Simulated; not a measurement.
Results at the PBE0-D4/def2-TZVP geometry: size of the dipole moment (B3LYP/def2-TZVPP) 1.99 D; zero-point energy (PBE0-D4/def2-TZVP) 127.7 kJ/mol; size of the dipole moment (ωB97M-V/def2-TZVPP) 2.00 D.

**Question.** Which molecule gave them?
A. `CO[SiH](F)N=C=O`
B. `C[SiH](Cl)Br`
C. `C=CC[SiH2]F`
D. `CO[SiH2][SiH3]`

**Answer.** B. The others give `CO[SiH2][SiH3]`: 1.13, 220.4, 1.13; `C=CC[SiH2]F`: 1.40, 237.4, 1.39; `CO[SiH](F)N=C=O`: 1.77, 181.6, 1.73.

B3LYP here is the variant with VWN-RPA as its local correlation; programs differ in this.

Wall-clock times of runs on species here: PBE0-D4/def2-TZVP vibrational analysis (4 runs), 68 s to 2.9 min each. They ran on 2 to 4 threads of AMD EPYC 7R13 or Intel Xeon Platinum 8488C (where recorded), plus one NVIDIA H100 GPU for 2 of the runs. Some shared hosts and GPUs; development build.
